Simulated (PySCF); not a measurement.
CH9NOSi3, SMILES [SiH3][C@H]1N[SiH2]O[SiH2]1.

Geometry: PBE0-D3(BJ)/def2-SVP. The structure was generated by enumeration; whether it is a known compound was not checked. The values are those of a single conformer.

Two levels are set side by side: TDA-PBE/def2-SVPD (PySCF) and TDA-B3LYP/def2-SVPD (PySCF). Vertical, same geometry. The lowest singlet is HOMO→LUMO 99 % with PBE and HOMO→LUMO 95 % with the other functional; states are paired by order. Differences are taken from unrounded values.

```csv
quantity,TDA-PBE
lowest singlet excitation (eV),4.73
lowest triplet excitation (TDA) (eV),4.61
```

Q: These are the TDA-PBE values. What does TDA-B3LYP give? (An estimate is asked for; the answer gives what the named calculation found.)

A: 
```tsv
quantity	TDA-B3LYP	TDA-PBE minus TDA-B3LYP
lowest singlet excitation (eV)	5.47	-0.74
lowest triplet excitation (TDA) (eV)	5.27	-0.66
```

A lower first singlet is the usual sign of a functional without exact exchange. Differences between two approximate levels are no errors against the true value.

Rough cost on one machine, each run with all the roots and properties that it gave: TDA-B3LYP against TDA-PBE about 3 times.
